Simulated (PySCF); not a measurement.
Level of theory: PBE-D3(BJ)/def2-TZVP // B3LYP-D3(BJ)/def2-SVP (PySCF 2.14.0). All species are isolated molecules in the gas phase. One relaxed conformer stands for a flexible species; it need not be the lowest. Excitations are Tamm–Dancoff values on a coarser integration grid. The basis has no diffuse functions, so Rydberg states are missing or too high.

Reference species: [Al(F)3(NH3)] (neutral, multiplicity 1).

| Quantity | Value |
|---|---|
| S1 excitation (TDA) | 6.91 eV |
| S1 oscillator strength | 0.000 |

Changed species: [Al(F)3(pyridine)] (adduct with pyridine; the reference has adduct with NH3).

### Question
Give the shifts of the S1 excitation (TDA) and S1 oscillator strength.

### Answer
the S1 excitation (TDA) falls by 2.34 eV, to 4.57 eV; the S1 oscillator strength hardly moves.
